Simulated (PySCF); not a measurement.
**Deuteron quadrupole couplings in `CC#CC1C[CH2][GeH2][CH2]C1`**

Species: C8H14Ge.
Cartesian coordinates in Å at the PBE0-D3(BJ)/def2-SVP level; atoms count from 1:
```xyz
23
C8H14Ge angstrom
C      5.1090    0.5053    0.1348
C      3.6732    0.3023    0.0225
C      2.4769    0.1294   -0.0760
C      1.0291   -0.0573   -0.1681
C      0.5278   -0.8938    1.0272
C     -0.9213   -1.3657    0.9109
Ge    -2.1262    0.1555    0.6370
C     -1.1511    1.2332   -0.6775
C      0.3318    1.3108   -0.3157
H      5.4257    0.5412    1.1891
H      5.4166    1.4515   -0.3379
H      5.6674   -0.3088   -0.3539
H      0.8253   -0.6369   -1.0902
H      1.1964   -1.7634    1.1379
H      0.6644   -0.2927    1.9437
H     -1.2140   -1.9401    1.8031
H     -1.0329   -2.0448    0.0482
H     -2.2917    0.9470    1.9539
H     -3.5173   -0.2783    0.1316
H     -1.2778    0.7588   -1.6657
H     -1.5844    2.2422   -0.7547
H      0.4692    1.8656    0.6297
H      0.8743    1.8877   -1.0827
```

Level: PBE0/pcSseg-1 (PySCF, non-relativistic); Q(2H) = 0.00286 b; rigid geometry, the same for H and D, with no vibrational averaging.

Question: Rank these positions by the coupling χzz of a deuteron there, largest first.
A. H17 (methylene hydrogen)
B. H18 (Ge–H hydrogen)
C. H13 (methine hydrogen)
D. H14 (methylene hydrogen)

Answer: A (195 kHz), D (191 kHz), C (184 kHz), B (89 kHz).

Give the electric field gradient Vzz (the principal value of largest size), its asymmetry and the 2H coupling at each hydrogen.

```json
{"atom": "H10", "bonded to": "C1", "bond length (Å)": "1.101", "Vzz (au)": "0.2888", "η": "0.03", "χzz (kHz)": "194"}
{"atom": "H11", "bonded to": "C1", "bond length (Å)": "1.101", "Vzz (au)": "0.2888", "η": "0.03", "χzz (kHz)": "194"}
{"atom": "H12", "bonded to": "C1", "bond length (Å)": "1.102", "Vzz (au)": "0.2886", "η": "0.03", "χzz (kHz)": "194"}
{"atom": "H13", "bonded to": "C4", "bond length (Å)": "1.108", "Vzz (au)": "0.2737", "η": "0.01", "χzz (kHz)": "184"}
{"atom": "H14", "bonded to": "C5", "bond length (Å)": "1.102", "Vzz (au)": "0.2839", "η": "0.03", "χzz (kHz)": "191"}
{"atom": "H15", "bonded to": "C5", "bond length (Å)": "1.104", "Vzz (au)": "0.2808", "η": "0.02", "χzz (kHz)": "189"}
{"atom": "H16", "bonded to": "C6", "bond length (Å)": "1.101", "Vzz (au)": "0.2953", "η": "0.04", "χzz (kHz)": "198"}
{"atom": "H17", "bonded to": "C6", "bond length (Å)": "1.103", "Vzz (au)": "0.2899", "η": "0.04", "χzz (kHz)": "195"}
{"atom": "H18", "bonded to": "Ge7", "bond length (Å)": "1.545", "Vzz (au)": "0.1323", "η": "0.00", "χzz (kHz)": "89"}
{"atom": "H19", "bonded to": "Ge7", "bond length (Å)": "1.542", "Vzz (au)": "0.1332", "η": "0.00", "χzz (kHz)": "90"}
{"atom": "H20", "bonded to": "C8", "bond length (Å)": "1.103", "Vzz (au)": "0.2899", "η": "0.04", "χzz (kHz)": "195"}
{"atom": "H21", "bonded to": "C8", "bond length (Å)": "1.101", "Vzz (au)": "0.2953", "η": "0.04", "χzz (kHz)": "198"}
{"atom": "H22", "bonded to": "C9", "bond length (Å)": "1.105", "Vzz (au)": "0.2805", "η": "0.02", "χzz (kHz)": "188"}
{"atom": "H23", "bonded to": "C9", "bond length (Å)": "1.102", "Vzz (au)": "0.2840", "η": "0.03", "χzz (kHz)": "191"}
```

Average by the element that carries the hydrogen.

on C: 193 kHz over 12 positions, mean bond length 1.103 Å; on Ge: 89 kHz over 2 positions, mean bond length 1.544 Å.

Give the 2H NMR doublet splittings at H17 for a magnetic field along the z, y and x axes of the gradient: 3χ/2, 3χ(1 + η)/4, 3χ(1 − η)/4.

With |χ| = 194.8 kHz and η = 0.035: 292, 151 and 141 kHz, to first order and without motion.

The structure is a single PBE0-D3(BJ)/def2-SVP conformer in the gas phase; no vibrational or solvent corrections. The calculation is non-relativistic, for germanium too. The small basis limits the accuracy of the gradients.

The PBE0/pcSseg-1 NMR shielding run behind this (23 atoms in its input) took 68 s of wall time on one thread of Arm Neoverse V2, with a peak memory of 1.3 GiB. The host was shared with other jobs, which can slow a run.
